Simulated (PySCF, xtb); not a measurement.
B(H)(Me)2(HNMe2) (C4H14BN), SMILES B(C)C.CNC (of its parts, which are bonded in the computed structure), neutral, multiplicity 1.

Harmonic wavenumbers (cm⁻¹) from xtb with GFN2-xTB at its own minimum, in rising order: 58, 171, 178, 207, 234, 251, 257, 277, 361, 417, 455, 556, 779, 805, 821, 914, 960, 972, 1002, 1022, 1048, 1057, 1089, 1170, 1183, 1210, 1237, 1354, 1403, 1408, 1415, 1420, 1467, 1475, 1477, 1490, 1530, 1537, 1546, 1550, 2404, 2960, 2964, 2967, 2982, 2988, 3000, 3034, 3040, 3042, 3050, 3054, 3062, 3334.

Question: What does PBE0-D3(BJ)/def2-SVP (PySCF) give at its own minimum? (Estimate from the structure and the level; the computed values follow.)

Answer: 54, 194, 214, 224, 235, 247, 257, 285, 374, 427, 473, 573, 748, 770, 773, 901, 945, 958, 1018, 1035, 1060, 1075, 1118, 1183, 1209, 1248, 1284, 1311, 1315, 1414, 1432, 1436, 1442, 1448, 1453, 1461, 1471, 1476, 1481, 1487, 2383, 3009, 3021, 3064, 3069, 3082, 3097, 3120, 3123, 3172, 3172, 3206, 3208, 3526. Paired by order, the mean absolute difference is 45 cm⁻¹ and the zero-point energies are 113.9 and 115.5 kcal/mol.
